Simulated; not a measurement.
Species: At76+. Configuration: [He] 2s2 2p5.

Method: Dirac Kohn-Sham, PBE, spin-unpolarised, spherical densities, point nucleus; open shells are shared between the two j in proportion to 2j + 1; computed with a radial shooting solver on a logarithmic mesh with Libxc functionals.

Energy parts (hartree):
part                       energy
total                 -14323.9327
kinetic                17806.0366
electron-nucleus      -32793.0101
Hartree                  814.1378
exchange-correlation    -151.0969

Orbitals (lengths in bohr, moments of r in powers of bohr):
\begin{tabular}{lrrrrr}
orbital & occ. & eigenvalue (hartree) & <1/r> & <r> & small-component weight \\ \hline
1s1/2 & 2 & -3813.105 & 107.6 & 0.01525 & 1.06e-01 \\
2s1/2 & 2 & -907.7785 & 27.30 & 0.06235 & 2.56e-02 \\
2p1/2 & 1.66667 & -889.0903 & 27.15 & 0.05082 & 2.55e-02 \\
2p3/2 & 3.33333 & -788.9194 & 21.25 & 0.05967 & 2.24e-02 \\
3s1/2 & 0 & -378.5660 & 11.08 & 0.1498 & 1.05e-02 \\
3p1/2 & 0 & -372.2831 & 10.99 & 0.1393 & 1.04e-02 \\
3p3/2 & 0 & -344.0435 & 9.327 & 0.1522 & 9.53e-03 \\
\end{tabular}

The highest occupied level is 2p3/2 at -21468 eV. For comparison, the ionisation energy in NIST's Atomic Spectra Database is 21600 eV (theoretical). In exact Kohn-Sham theory the highest level is minus the ionisation energy, but local and semilocal functionals leave it too shallow, through self-interaction and a potential that decays too fast; potentials with the right tail come closer. Summed over all electrons, <r^2> = 0.02975 bohr^2, which gives a Langevin (diamagnetic) susceptibility term of -0.0236 x 10^-6 cm^3/mol.

Beside tabulated values, note that spin-unpolarised runs miss the spin-polarisation part of the exchange energy of open shells.

Run time: the run behind this took 0.07 s of wall time on one thread (processor not recorded).
